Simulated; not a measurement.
Two structures of CH7AlN2, singlet, reached by relaxing down either side of one saddle point (PBE0-D4/def2-TZVP). Energies are electronic, without zero-point energy. Program: an electronic-structure code. Basis: def2-TZVPP and def2-QZVPP. Cores are frozen in the correlated methods. Extrapolation: Hartree–Fock as exp(−7.88 √X), correlation as X^−2.97. First:

```tsv
atom	x (Å)	y (Å)	z (Å)
Al1	0.3740	-0.6464	0.6979
N2	1.8934	-1.5316	0.4939
N3	-0.1998	0.4543	-0.5652
C4	-1.4129	1.2423	-0.5417
H5	0.3237	0.5948	-1.4156
H6	-0.4851	-0.8313	2.0118
H7	2.2602	-2.1678	1.1825
H8	2.5128	-1.4861	-0.2979
H9	-2.0973	0.9869	-1.3603
H10	-1.9528	1.0647	0.3923
H11	-1.2164	2.3203	-0.5977
```

Second:

```
11
angstrom
Al -0.0965 -0.7395 0.9759
N 1.6825 -1.1287 0.1296
N -0.4949 0.4298 -0.1579
C -1.4439 1.3807 -0.6153
H 1.4406 -0.4074 -0.5725
H -0.3040 -1.6561 2.2510
H 2.5317 -0.8721 0.6203
H 1.8315 -2.0240 -0.3219
H -1.7607 1.1705 -1.6493
H -2.3680 1.4500 -0.0202
H -1.0186 2.3968 -0.6396
```

Task: Which bonds change from the first to the second?

Result: CH₇AlN₂ ([CH3][NH][AlH][NH2]) → CH₄AlN ([CH3][N][AlH]) + NH₃ (still joined by a long Al–N bond); bonds formed: N2–H5; bonds broken: N3–H5; bonds weakened to dative contacts: Al1–N2.

Task: Give the saddle point's structure and its height above each. (To be estimated.)

Result: The calculation gives: 57.36 kcal/mol above the first and 3.86 kcal/mol above the second (CCSD(T) at an estimated basis limit (MP2 extrapolated from triple and quadruple zeta, plus CCSD(T) − MP2 in triple zeta)).
| atom | x (Å) | y (Å) | z (Å) |
| --- | --- | --- | --- |
| Al1 | -0.0614 | -0.8371 | 1.0696 |
| N2 | 1.6155 | -1.0663 | 0.1031 |
| N3 | -0.4072 | 0.3379 | -0.1107 |
| C4 | -1.3104 | 1.3087 | -0.6265 |
| H5 | 0.9763 | -0.2388 | -0.4338 |
| H6 | -0.3956 | -1.6863 | 2.3569 |
| H7 | 2.4944 | -0.7314 | 0.4761 |
| H8 | 1.7938 | -1.8838 | -0.4659 |
| H9 | -1.6017 | 1.0828 | -1.6631 |
| H10 | -2.2446 | 1.4024 | -0.0552 |
| H11 | -0.8592 | 2.3119 | -0.6503 |

No T1 diagnostic of these runs exceeds 0.020.

Labels in which every atom is bracketed show which atoms are joined, not bond orders.

For scale, one of the runs: CCSD(T)/def2-TZVPP, 233 basis functions, launched by `dft run in.yaml --threads 4 --pin off --events-out ev --progress --plain --max-ram 9574MiB`. Time: 63 s of wall clock on 4 CPU threads of an Arm Neoverse V1; the host was shared. Peak host memory: 4.1 GiB.
